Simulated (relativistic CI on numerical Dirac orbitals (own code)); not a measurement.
**Calculated levels, Lv⁸⁰⁺**

Computed by Dirac-Coulomb-Breit CI, separate exchange-only KLI orbitals for each configuration, model QED (radiative potential, 1s self-energy scaled to tabulated hydrogen-like ionisation energies up to Z = 110 and extrapolated), unscaled Slater integrals (own radial code, finite nucleus).

Configurations in the expansion (outside the closed core [Ar] 3d10): 4s2 4p6, 4s2 4p5 4d, 4s2 4p5 4f, 4s 4p6 4d, 4s 4p6 4f, 4s2 4p5 5s, 4s2 4p5 5p, 4p6 4d 4f, 4s2 4p5 5d, 4s 4p6 5s, 4s2 4p5 5f, 4s2 4p5 5g, 4s 4p6 5p, 4s2 4p5 6s, 4s 4p6 5d, 4p6 4f 5s, 4s2 4p5 6p, 4s 4p6 5f, 4s2 4p5 6d, 4s 4p6 5g, 4s2 4p5 6f, 4p6 4d2, 4p5 4d3, 4p5 4d2 4f, 4p5 4d2 5s, 4p5 4d2 5p, 4p6 4f2, 4p5 4d 4f2, 4p5 4f3, 4p5 4f2 5s, 4p5 4f2 5p, 4p6 4d 5s, 4p5 4d 4f 5s, 4p5 4d 5s2, 4p5 4d 5s 5p. Double excitations out of closed p, d and f shells are left out; levels of such configurations are missing from the list, as are those of other unlisted configurations, and high levels can miss mixing partners. These lack a partner that the ground configuration has and come out too high: 4s2 4p5 5d, 4s2 4p5 5f, 4s2 4p5 5g, 4s2 4p5 6s, 4s2 4p5 6p.

```tsv
No.	Configuration	Term	J	E (eV)	%	jj configuration (%)
1	4s2 4p6	1S	0	0.00	100	closed (100)
2	4s2 4p5 4d	3P°	0	308.68	100	4p3/2^3 4d3/2 (100)
3	4s2 4p5 4d	3P°	1	320.82	60	4p3/2^3 4d3/2 (99)
4	4s2 4p5 4d	3F°	3	322.61	54	4p3/2^3 4d3/2 (100)
5	4s2 4p5 4d	3D°	2	325.66	53	4p3/2^3 4d3/2 (100)
6	4s2 4p5 4d	3F°	4	512.14	100	4p3/2^3 4d5/2 (100)
7	4s2 4p5 4d	1D°	2	517.06	47	4p3/2^3 4d5/2 (100)
8	4s2 4p5 4d	3D°	3	526.85	71	4p3/2^3 4d5/2 (100)
9	4s2 4p5 4d	1P°	1	560.30	60	4p3/2^3 4d5/2 (99)
10	4s2 4p5 4f	3D	1	877.89	100	4p3/2^3 4f5/2 (100)
11	4s2 4p5 4f	3G	4	887.20	54	4p3/2^3 4f5/2 (100)
12	4s2 4p5 4f	3D	2	889.34	51	4p3/2^3 4f5/2 (98)
13	4s2 4p5 4f	3F	3	893.90	50	4p3/2^3 4f5/2 (100)
14	4s2 4p5 4f	3G	5	946.54	100	4p3/2^3 4f7/2 (100)
15	4s2 4p5 4f	1F	3	953.08	44	4p3/2^3 4f7/2 (100)
16	4s2 4p5 4f	3F	4	959.55	71	4p3/2^3 4f7/2 (100)
17	4s2 4p5 4f	1D	2	959.82	62	4p3/2^3 4f7/2 (98)
18	4s2 4p5 4d	3F°	2	1472.76	74	4p1/2 4p3/2^4 4d3/2 (100)
19	4s2 4p5 4d	3D°	1	1507.46	48	4p1/2 4p3/2^4 4d3/2 (100)
20	4s2 4p5 4d	3P°	2	1671.20	47	4p1/2 4p3/2^4 4d5/2 (100)
21	4s2 4p5 4d	3F°	3	1675.73	44	4p1/2 4p3/2^4 4d5/2 (100)
22	4s 4p6 4d	3D	1	1726.64	100	4s 4d3/2 (100)
23	4s 4p6 4d	3D	2	1733.98	65	4s 4d3/2 (100)
24	4s 4p6 4d	3D	3	1920.96	99	4s 4d5/2 (99)
25	4s 4p6 4d	1D	2	1936.31	65	4s 4d5/2 (99)
26	4s2 4p5 4f	3G	3	2039.52	73	4p1/2 4p3/2^4 4f5/2 (100)
27	4s2 4p5 4f	3F	2	2053.62	44	4p1/2 4p3/2^4 4f5/2 (99)
28	4s2 4p5 5s	3P°	2	2066.84	100	4p3/2^3 5s (100)
29	4s2 4p5 5s	1P°	1	2071.56	66	4p3/2^3 5s (100)
30	4s2 4p5 4f	3D	3	2106.08	53	4p1/2 4p3/2^4 4f7/2 (99)
```

Energies count from the lowest computed level; ° marks odd parity. Filled j subshells are mostly left out of the jj labels.

The mean weight of the leading LS term, summed over parents, in these 30 levels is 69 %, and that of the leading jj configuration (from the same eigenvectors) 100 %, so jj coupling describes them better and the LS labels are nominal.

At this charge energies of transitions that change n are usually good to better than 1 %, and those within a shell (Δn = 0) to a few per cent.

LS names give the leading component of a level, which can be under half, so a name can repeat, a term be missing and a line seem to break the LS rules.

Time and hardware: the run behind this took 5.8 s of wall time on one thread of Intel Xeon Platinum 8488C (Sapphire Rapids). The host was shared with other jobs, which can slow a run.
